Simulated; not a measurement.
Species: CH$_{3}$BF$_{2}$O, charge 0, singlet. CH3BF2O (difluoro(methoxy)borane, SMILES COB(F)F).
B3LYP-D3(BJ)/def2-TZVP minimum from the program:
```xyz
8

B     -0.0623     0.0359     0.5277
F     -0.4980    -0.4455     1.6836
F      0.5645     1.2133     0.5441
O     -0.2650    -0.6674    -0.5940
C      0.1690    -0.2274    -1.8818
H      0.8479    -0.9757    -2.2889
H     -0.7039    -0.1463    -2.5285
H      0.6754     0.7360    -1.8270
```

Wanted: atomisation energy (electronic, to ground-state atoms), in kJ/mol. Radicals and triplets start from unrestricted determinants; spin-orbit coupling is neglected. CBS(X,Y): correlation extrapolated as X^-3, Hartree-Fock from the larger set. A bracket is a step between two methods taken in the basis named. Functionals run without relativity, which enters their misses. Double hybrids freeze cores in their MP2 part. '+ core + X2C': CCSD(T) terms for core correlation (cc-pwCVTZ) and scalar relativity (cc-pVTZ-DK). For partners of very few electrons the exact lower level stands in for a higher one.

CCSD(T)/CBS(cc-pVTZ,cc-pVQZ) + [CCSDT(Q) - CCSD(T)]/cc-pVDZ + core + X2C gives 3524.4 kJ/mol.

Task: How far off this value is PBE/def2-TZVPD, in which direction, and which of these levels come nearer: r2SCAN/def2-TZVPD, B2PLYP/def2-TZVPD, CCSD(T)/CBS(cc-pVTZ,cc-pVQZ) + core + X2C?

Result: PBE gives 3582.0 kJ/mol, 57.6 kJ/mol above it. Differences of the others: r2SCAN/def2-TZVPD 0.5; B2PLYP/def2-TZVPD -42.5; CCSD(T)/CBS(cc-pVTZ,cc-pVQZ) + core + X2C -3.0 kJ/mol. Nearer than PBE: r2SCAN/def2-TZVPD, B2PLYP/def2-TZVPD, CCSD(T)/CBS(cc-pVTZ,cc-pVQZ) + core + X2C.
